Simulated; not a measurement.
All-electron atom: Pu XXX in [Kr] 4d10 4f14 5s2 5p3 (the NIST ground configuration).

All-electron calculation, scalar-relativistic Kohn-Sham, PBE, spin-polarised, spherical densities, finite nucleus; open shells are filled with parallel spins first (spin-orbit coupling, left out, can overturn this in heavy ions); Fermi nuclear charge, rms radius 5.8948 fm. Program: a radial shooting solver on a logarithmic mesh with Libxc functionals.

Energy parts (eV):
part                       energy
total                  -794292.32
kinetic                 942978.62
electron-nucleus      -1964463.90
Hartree                 239678.27
exchange-correlation    -12485.30

Orbitals (lengths in bohr, moments of r in powers of bohr; r(90%) holds 90 % of the orbital's charge):
| orbital | occ. | eigenvalue (eV) | <1/r> | <r> | r(90%) |
|---|---|---|---|---|---|
| 1s up | 1 | -123001.7 | 127.4 | 0.01323 | 0.0245 |
| 1s down | 1 | -123000.7 | 127.4 | 0.01322 | 0.0245 |
| 2s up | 1 | -23853.86 | 30.07 | 0.05548 | 0.0868 |
| 2s down | 1 | -23853.31 | 30.07 | 0.05548 | 0.0868 |
| 2p up | 3 | -19825.81 | 24.83 | 0.05198 | 0.0851 |
| 2p down | 3 | -19824.96 | 24.83 | 0.05198 | 0.0851 |
| 3s up | 1 | -6656.412 | 11.08 | 0.1430 | 0.210 |
| 3s down | 1 | -6655.745 | 11.08 | 0.1430 | 0.210 |
| 3p up | 3 | -5542.474 | 9.613 | 0.1477 | 0.221 |
| 3p down | 3 | -5541.739 | 9.613 | 0.1477 | 0.221 |
| 3d up | 5 | -4607.187 | 8.898 | 0.1344 | 0.208 |
| 3d down | 5 | -4606.471 | 8.898 | 0.1344 | 0.208 |
| 4s up | 1 | -2286.130 | 4.873 | 0.3074 | 0.439 |
| 4s down | 1 | -2284.926 | 4.873 | 0.3073 | 0.439 |
| 4p up | 3 | -1919.060 | 4.278 | 0.3309 | 0.477 |
| 4p down | 3 | -1917.741 | 4.280 | 0.3306 | 0.476 |
| 4d up | 5 | -1561.200 | 3.882 | 0.3408 | 0.502 |
| 4d down | 5 | -1559.684 | 3.886 | 0.3404 | 0.501 |
| 4f up | 7 | -1188.138 | 3.565 | 0.3303 | 0.506 |
| 4f down | 7 | -1186.543 | 3.570 | 0.3295 | 0.504 |
| 5s up | 1 | -1052.812 | 2.387 | 0.5969 | 0.832 |
| 5s down | 1 | -1045.453 | 2.395 | 0.5959 | 0.831 |
| 5p up | 3 | -921.0266 | 2.138 | 0.6483 | 0.906 |
| 5p down | 0 | -913.2778 | 2.139 | 0.6484 | 0.907 |
| 5d up | 0 | -781.4440 | 1.932 | 0.6982 | 0.986 |
| 5d down | 0 | -773.9119 | 1.929 | 0.6994 | 0.988 |
| 6s up | 0 | -611.4443 | 1.423 | 0.9952 | 1.37 |
| 6s down | 0 | -607.0649 | 1.421 | 0.9966 | 1.37 |

The highest occupied level is 5p up at -921.03 eV. Spin moment in Bohr magnetons: 3. The spin density at the nucleus is -94.31 e/bohr^3 (1s -42.25, 2s 13.72, 3s 16.43, 4s 3.24, 5s -85.46). For comparison, the ionisation energy in NIST's Atomic Spectra Database is 930 eV (theoretical). In exact Kohn-Sham theory the highest level is minus the ionisation energy; the functional's error, spin-orbit coupling or QED terms that a run lacks, the filling of open shells and the uncertainty of a tabulated value can all part the two.

Time and hardware: the run behind this took 0.19 s on one thread (processor not recorded).
